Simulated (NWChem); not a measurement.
System: BH4SCl; SMILES of its parts BCl.S

The following NWChem deck was run.

```
start job
memory heap 200 mb stack 900 mb global 1100 mb
geometry units angstroms noautoz
  B      0.983435     0.233393     0.000000
  H      1.604560     0.081022    -1.030919
  H      1.604560     0.081022     1.030919
  Cl    -0.184700     1.633907     0.000000
  S     -0.115163    -1.485054     0.000000
  H     -1.009232    -1.208870     0.978620
  H     -1.009232    -1.208870    -0.978620
end
basis spherical
  * library def2-svp
end
dft
  xc n12
  iterations 150
  mulliken
end
task dft energy
```

All runs use the structure optimised with PBE0/def2-SVP.

**Question.** Give the results of this calculation. (N12/def2-SVP.) Quantities: energy (Ha); highest occupied level (eV); orbital gap (eV); dipole (D).

**Answer.** 
```json
{
  "energy (Ha)": "-885.34",
  "highest occupied level (eV)": "-5.90",
  "orbital gap (eV)": "4.77",
  "dipole (D)": "4.32"
}
```
